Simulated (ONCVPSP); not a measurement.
# astatine (At), ONCV: configuration errors across variants

* Element: astatine
* Generator: ONCVPSP 4.0.1
* Type: optimised norm-conserving Vanderbilt (ONCV)
* Functional: PBE
* Relativity: scalar-relativistic
* Frozen core: [Kr] 4d10 4f14
* Valence charge: 25
* Reference configuration: 5s2 5p6 5d10 6s1.5 6p5.5
* Partial waves: 5s+6s: rc 1.20 bohr, ncon 3, nbas 6, qcut 11 1/bohr, 2 projectors; 5p+6p: rc 1.40 bohr, ncon 5, nbas 10, qcut 12.5 1/bohr, 2 projectors; 5d: rc 1.55 bohr, ncon 4, nbas 9, qcut 12 1/bohr, 2 projectors, debl 2.8 Ha
* Local potential: polynomial inside 1.05 bohr (lpopt 5, dvloc0 0 Ha)
* Core correction: Teter function, fcfact 4.75, rcfact 1.2

All-electron excitation energies from the reference (eV): (1) 5s2 5p6 5d10 6s2 6p5 -6.393; (2) 5s2 5p6 5d10 6s2 6p4 4.092; (3) 5s2 5p6 5d10 6s2 6p3 22.795; (4) 5s2 5p6 5d9 6s2 6p5 39.976.

Errors AE − PS in meV (a dash: test not solved or not reliable):

```tsv
change	(1)	(2)	(3)	(4)	bound ghosts	GHOST(+) flags above zero
base	+0.7	-3.8	-12	-30	none	s
d: rc 1.04; local potential polynomial inside 1.04 bohr (lpopt 5, dvloc0 0 Ha)	+0.7	-3.8	-12	-22	none	s
d: rc 1.22	+0.7	-3.8	-12	-23	none	s
d: rc 1.54	+0.7	-3.8	-12	-30	none	s
d: rc 1.72	+0.7	-3.8	-12	-32	none	s
d: rc 1.92	+0.7	-3.8	-13	+9.6	none	s
d: rc 2.1	+0.9	-3.6	-12	-106	none	s
d: rc 2.24	+1.7	-2.4	-11	-737	none	s
```

(1) Give the same row for: d: rc 1.4.

## Answers

(1) +0.7, -3.8, -12, -26; bound ghosts: none; GHOST(+) flags above zero: s.

Time and hardware: 9 timed runs behind this needed 4.8 to 4.9 s of wall time each (median 4.9 s), on one thread (processor not recorded).
